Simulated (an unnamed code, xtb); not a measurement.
Molecule: NbF, net charge 0, quintet state. The spin state was set by rule; other spins were not relaxed. SMILES: [F][Nb]

Atoms: Nb1, F2. Bonds: Nb1-F2.

Optimised bond lengths (Å) and angles (degrees) at several levels: GFN-FF with xtb; SVWN5/def2-TZVP with the unnamed code; B3LYP-D3(BJ)/def2-TZVP with the unnamed code.

| coordinate | GFN-FF | SVWN5/def2-TZVP | B3LYP-D3(BJ)/def2-TZVP |
|---|---|---|---|
| Nb1-F2 | 1.784 | ___ | 1.888 |

What belongs in the gaps?


- Nb1-F2, SVWN5/def2-TZVP: 1.849
